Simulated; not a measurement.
Calculation: frozen-core CCSD(T)/def2-SVPD // B3LYP-D3(BJ)/def2-SVP.

Input:
```yaml
crystal:
  periodic: [false, false, false]
  atoms:
    - { symbol: B, position_ang: [-0.026837, 0.839734, 1.380516] }
    - { symbol: B, position_ang: [0.932393, 1.472968, 0.012615] }
    - { symbol: B, position_ang: [1.48659, 0.014539, 0.910553] }
    - { symbol: B, position_ang: [0.110902, 0.94784, -1.496472] }
    - { symbol: B, position_ang: [1.022258, -1.450621, -0.019835] }
    - { symbol: B, position_ang: [-1.437985, -0.068402, 0.777451] }
    - { symbol: B, position_ang: [0.049991, -0.910361, 1.406744] }
    - { symbol: B, position_ang: [-0.845673, 1.446257, -0.044578] }
    - { symbol: B, position_ang: [1.591846, 0.073334, -0.863696] }
    - { symbol: B, position_ang: [0.154117, -0.737443, -1.293111] }
    - { symbol: B, position_ang: [-0.823467, -1.566303, -0.008793] }
    - { symbol: B, position_ang: [-1.445917, 0.071084, -1.017419] }
    - { symbol: H, position_ang: [-0.142994, 1.43462, 2.417387] }
    - { symbol: H, position_ang: [1.524494, 2.513557, 0.033798] }
    - { symbol: H, position_ang: [2.479221, 0.001731, 1.580196] }
    - { symbol: H, position_ang: [0.127794, 1.527515, -2.54396] }
    - { symbol: H, position_ang: [1.647042, -2.469995, -0.082742] }
    - { symbol: H, position_ang: [-2.49303, -0.120841, 1.342048] }
    - { symbol: H, position_ang: [-0.02308, -1.626266, 2.364191] }
    - { symbol: H, position_ang: [-1.557266, 2.406758, -0.120223] }
    - { symbol: H, position_ang: [2.586803, 0.041556, -1.529973] }
    - { symbol: H, position_ang: [-1.107149, -1.286739, -1.40763] }
    - { symbol: H, position_ang: [-1.396872, -2.614004, -0.075885] }
    - { symbol: H, position_ang: [-2.413182, 0.05948, -1.721183] }
basis:
  gaussian: { orbitals: def2-SVPD }
correlation:
  method: ccsd_t
```

Output:

```
Functional definition: HF
3319 factors; integrals over basis functions are off by at most 5.5e-4 eV
mean field evaluation 1: about -8234.2962 eV, gradient 4.6e1 eV
mean field evaluation 2: about -8234.8547 eV, gradient 4.5e1 eV
mean field evaluation 4: about -8242.4327 eV, gradient 8.7e0 eV
mean field evaluation 8: about -8242.7061 eV, gradient 6.5e-1 eV
mean field evaluation 16: about -8234.2960 eV, gradient 4.6e1 eV
mean field -8242.70893333 eV, -302.9139661910 hartree, gradient 3.6e-6 eV, S^2 0.000000; 0 other end points of the search recorded, 0 dependent functions left out
12 core orbitals not correlated
reference -8242.70893333 eV, -302.9139661910 hartree; 24, 24 occupied and 300, 300 virtual orbitals, 3319 factors
second order -33.61688722 eV of doubles, -0.00000000 eV of singles
cycle   1  -33.67011000 eV  change   -5.3e-2 eV  update   1.8e-1
cycle   2  -34.79354180 eV  change    -1.1e0 eV  update   5.5e-2
cycle   3  -35.03095196 eV  change   -2.4e-1 eV  update   3.3e-2
cycle   4  -35.02711326 eV  change    3.8e-3 eV  update   1.3e-2
cycle   5  -35.01849202 eV  change    8.6e-3 eV  update   8.9e-3
cycle   6  -35.02042022 eV  change   -1.9e-3 eV  update   3.8e-3
cycle   7  -35.02000593 eV  change    4.1e-4 eV  update   1.5e-3
cycle   8  -35.01987683 eV  change    1.3e-4 eV  update   5.8e-4
cycle   9  -35.02049345 eV  change   -6.2e-4 eV  update   2.6e-4
cycle  10  -35.02053692 eV  change   -4.3e-5 eV  update   1.3e-4
cycle  11  -35.02036761 eV  change    1.7e-4 eV  update   6.4e-5
cycle  12  -35.02042944 eV  change   -6.2e-5 eV  update   3.6e-5
cycle  13  -35.02040699 eV  change    2.2e-5 eV  update   1.6e-5
perturbative correction -2.00260484 eV, -0.0735943705 hartree
Total energy: -8279.73194516 eV, -304.2745367806 hartree
```

Cost: around 3.0 core-hours (rough).
